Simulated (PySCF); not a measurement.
## Np (neptunium, neutral) across methods

[Rn] 5f5 6d1 7s1, one real determinant (an excited configuration). Computed with PySCF 2.14 in cc-pVDZ-X2C (9s8p6d4f1g, 100 functions), with scalar relativity by spin-free X2C-1e.

```csv
method,E (hartree),mean ε 7s α (eV),mean ε 5f α (eV),mean ε 6d α (eV),Σ⟨r²⟩ (bohr²),⟨S²⟩
PBE0,-28771.25,-4.210,-2.862,-2.345,94.97,15.752
r2SCAN,-28771.24,-3.919,-1.838,-1.995,96.51,15.753
LDA,-28755.31,-3.976,-1.407,-1.565,94.69,15.751
UHF,-28763.36117,-5.187,-6.973,-4.386,97.20,15.754
PBE,-28771.96,-3.812,-1.494,-1.652,95.81,15.751
```

⟨L²⟩ = 30.17 against 56 for a pure K term, so this real determinant mixes terms. Spin-orbit coupling, absent here, splits the open shell strongly.
